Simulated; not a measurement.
Saddle point of CH8OSi2, singlet (CH₄Si ([CH3][SiH]) + SiH₄O ([OH][SiH3]) → CH₈OSi₂ ([CH3][SiH2][O][SiH3]); bonds formed: Si1–H3; dative contacts that become bonds: Si1–O4; bonds broken: H3–O4), PBE0-D4/def2-TZVP structure:

```
atom    x (Å)    y (Å)    z (Å)
 Si1   1.3113  -0.9096   0.0149
  C2   1.5186   0.9569   0.1275
  H3   0.0899  -1.6360  -0.8558
  O4  -0.5902  -1.1769   0.0221
 Si5  -1.9027  -0.1795  -0.2374
  H6   1.6609  -1.3934   1.3936
  H7   2.5837   1.1835   0.2419
  H8   1.0039   1.3673   1.0011
  H9   1.1683   1.4686  -0.7709
 H10  -1.7042   0.5931  -1.4905
 H11  -2.0260   0.7513   0.9105
 H12  -3.1137  -1.0251  -0.3569
```

Energies are electronic, without zero-point energy. Barriers and step energies count from the start structure reached by relaxing down the imaginary mode; all methods use the PBE0-D4 structures, on which another method's saddle can fall below an end. Computed with an electronic-structure code (basis: def2-TZVPP, with def2-QZVPP for the basis limit); correlated methods freeze the cores. B3LYP uses VWN-RPA correlation. Extrapolation: Hartree–Fock as exp(−7.88 √X), correlation as X^−2.97.

| method | barrier (kcal/mol) | step energy (kcal/mol) |
| --- | --- | --- |
| SPW92 | 8.34 | -64.16 |
| PBE-D4 | 10.75 | -64.21 |
| BLYP-D4 | 13.03 | -65.04 |
| r2SCAN-D4 | 11.43 | -71.32 |
| B97M-V | 15.49 | -69.61 |
| PBE0-D4 | 14.93 | -67.85 |
| B3LYP-D4 | 16.05 | -68.26 |
| r2SCAN0-D4 | ? | -72.35 |
| BHLYP-D4 | ? | -72.24 |
| CAM-B3LYP-D4 | 17.25 | -70.60 |
| wB97X-V | 17.49 | -70.74 |
| wB97M-V | 18.42 | -67.19 |
| B2PLYP | 15.85 | -70.93 |
| PBE-QIDH | 16.74 | -71.93 |
| RPA on PBE | ? | -67.37 |
| HF | 28.87 | -77.39 |
| MP2 | 15.73 | -72.09 |
| CCSD | 20.44 | -70.13 |
| CCSD(T) | 17.98 | -69.06 |

Q: Fill in the withheld barriers. (An estimate is asked for; the value comes from the calculation.)

A: By the calculation: RPA on PBE 17.51; r2SCAN0-D4 15.25; BHLYP-D4 20.96 kcal/mol. Each is the energy of the saddle less that of the start structure, by the same method.

For comparison, the barrier by CCSD(T) at an estimated basis limit (MP2 extrapolated from triple and quadruple zeta, plus CCSD(T) − MP2 in triple zeta) is 17.57 kcal/mol.

No T1 diagnostic of these runs exceeds 0.014. The restricted Hartree–Fock reference is unstable towards an unrestricted one at one or more of these structures.

Losses and insertions of silylenes and their heavier kin drive the gas-phase chemistry of silicon and germanium vapour deposition.

Labels in which every atom is bracketed show which atoms are joined, not bond orders.

For scale, one of the runs: CCSD(T)/def2-TZVPP, 258 basis functions, launched by `dft run in.yaml --threads 4 --pin off --events-out ev --progress --plain --max-ram 9574MiB`. The run took 4.4 min on 4 CPU threads of an AMD EPYC (shared host), with 5.6 GiB of host memory at its peak.
